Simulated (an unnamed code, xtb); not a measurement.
One start relaxed at several levels (xtb for GFN2-xTB, else the unnamed code in def2-TZVP with def2 ECPs; the unnamed code runs restricted): Ge2Te2, start arrangement: tetrahedron, atoms in the order Ge-Te-Ge-Te.

```xyz
4

Ge     0.4927     1.0445     1.0994
Te    -0.2442     0.7667    -1.3898
Ge    -1.3704    -0.6795     0.4889
Te     1.1219    -1.1317    -0.1985
```
Charge 0, spin multiplicity 1.

Bonds are judged by distance (1.2 times the sum of covalent radii, 1.32 for bridging hydrogen, 1.5 where pieces are held stiffly; atoms across a flat four-ring of two O, N, S or halogen bridges, and doubly bridged s-block atoms, are not joined).

| level | first stationary point | lowering from it (kcal/mol) | final structure | point group | Ge–Ge bonds (Å) | Ge–Te bonds (Å) | Te–Te bonds (Å) | lowest mode (cm⁻¹) | rough cost (core-s, shared machine) |
|---|---|---|---|---|---|---|---|---|---|
| GFN2-xTB | minimum | 0.0 | network as at the start; three-dimensional, 6 bonds (2 Ge with 3 neighbours, 2 Te with 3 neighbours) | C2v | 2.482 | 2.665 | 2.714 | 143 | - |
| PBE0-D3(BJ) | minimum | 0.0 | network as at the start; three-dimensional, 6 bonds (2 Ge with 3 neighbours, 2 Te with 3 neighbours) | C2v | 2.562 | 2.726 | 2.706 | 143 | 100 |

Spin–orbit coupling is left out, which matters for heavy atoms. The multiplicity was held at 1; other spin states were not compared, and one may lie lower.
GFN2-xTB: Another start of this set ends 6.60 kcal/mol lower at this level (three-dimensional, 4 bonds (2 Ge with 2 neighbours, 2 Te with 2 neighbours); C2v).
PBE0-D3(BJ): Another start of this set ends 1.52 kcal/mol lower at this level (puckered four-membered ring, 4 equal Ge–Te bonds (2 Ge with 2 neighbours, 2 Te with 2 neighbours); C2v).
